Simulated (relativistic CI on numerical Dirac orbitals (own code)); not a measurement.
Radial Dirac CI calculation of Pr5+.

Command:

```sh
python run_levels.py task.json out
```

Input:

```
atom Pr  Z=59  charge=5  electrons=54
nucleus A=141  rms_radius_fm=4.8919
hamiltonian dirac-coulomb  breit=on  qed=off  c_scale=1
orbitals kli  potential=per-configuration
slater_scale 1
correlation none
mixing on
grid step=0.0125 r_max=33.5
scf mixing=0.4 start=green max_iterations=150 tolerance=2e-08 node_fill=0.05
configurations
  [Kr] 4d10 5s2 5p6
  [Kr] 4d10 4f 5s2 5p5
  [Kr] 4d10 4f2 5s2 5p4
end
```

Output:

```
SCF 1: [Kr] 4d10 5s2 5p6
 iter      energy (Ha)   residual   last orbital (Ha)
    1     -9202.821915   2.70e+00     -4.46918
    2     -9228.831992   1.10e+00     -3.46558
    3     -9233.472687   1.49e-01     -2.99333
    4     -9233.541595   7.45e-02     -3.04457
    5     -9233.558606   1.33e-02     -3.01381
    6     -9233.558472   3.09e-03     -3.00284
    7     -9233.558622   1.94e-04     -3.00485
    8     -9233.558636   1.29e-04     -3.00519
    9     -9233.558633   2.25e-05     -3.00515
   10     -9233.558632   3.65e-07     -3.00513
   11     -9233.558632   1.18e-07     -3.00513
   12     -9233.558632   1.05e-09     -3.00513
SCF 2: [Kr] 4d10 4f 5s2 5p5
 iter      energy (Ha)   residual   last orbital (Ha)
    1     -9199.787919   2.81e+00     -4.46918
    2     -9228.358542   1.10e+00     -3.41189
    3     -9233.034329   1.50e-01     -2.92759
    4     -9233.064319   1.41e-01     -2.94516
    5     -9233.106751   1.05e-01     -2.97940
    6     -9233.156111   2.90e-03     -3.07155
    7     -9233.156110   2.85e-03     -3.07169
    8     -9233.155985   4.82e-04     -3.07901
    9     -9233.156002   1.28e-04     -3.07946
   10     -9233.156007   2.75e-05     -3.07960
   11     -9233.156009   1.67e-06     -3.07962
   12     -9233.156009   4.15e-08     -3.07961
   13     -9233.156009   1.09e-08     -3.07961
SCF 3: [Kr] 4d10 4f2 5s2 5p4
 iter      energy (Ha)   residual   last orbital (Ha)
    1     -9196.366058   2.93e+00     -4.46918
    2     -9227.791422   1.09e+00     -3.35929
    3     -9232.458924   2.13e-01     -3.01384
    4     -9232.569656   1.25e-01     -2.99493
    5     -9232.622492   6.87e-03     -2.97572
    6     -9232.622549   4.64e-03     -2.97815
    7     -9232.622126   5.72e-04     -2.98074
    8     -9232.622083   1.24e-04     -2.98215
    9     -9232.622072   1.40e-05     -2.98210
   10     -9232.622071   1.76e-06     -2.98212
   11     -9232.622071   1.15e-07     -2.98212
   12     -9232.622071   4.13e-09     -2.98212
orbital energies (Ha): 4s -13.5592  4p1/2 -11.3841  4p3/2 -10.6158  4d3/2 -7.0328  4d5/2 -6.8947  5s -3.8012  5p1/2 -3.1444  5p3/2 -3.0051
configuration averages (Ha): Dirac-Coulomb, Breit, QED
  5p6                          -9233.558632    7.846860    0.000000
  5p5 4f                       -9233.156009    7.839985    0.000000
  5p4 4f2                      -9232.622071    7.833807    0.000000
levels: no., configuration, term, J, E (cm-1), weight
   1 5p6                    1S   0                0.0  0.99
   2 5p5 4f                 3D   1            67559.8  0.99
   3 5p5 4f                 3D   2            71289.4  0.90
   4 5p5 4f                 3G   4            75090.8  0.62
   5 5p5 4f                 3G   5            75648.4  0.99
   6 5p5 4f                 3D   3            77035.3  0.70
   7 5p5 4f                 3G   3            80933.4  0.44
   8 5p5 4f                 3F   4            85015.3  0.56
   9 5p5 4f                 1D   2            87639.8  0.53
  10 5p5 4f                 3G   3           105186.5  0.52
  11 5p5 4f                 3F   3           108785.7  0.44
  12 5p5 4f                 3F   4           109519.4  0.39
  13 5p5 4f                 1D   2           111932.0  0.45
  14 5p4 4f2                5H   4           159620.7  0.64
lowest total energy -9225.728614 Ha
end: converged
```

Against the reference input this run has: QED terms off. The reference run ends at -9220.496858 Ha with Breit and QED terms.

Levels that differ in their count of f electrons can be misplaced by tens of thousands of cm⁻¹.
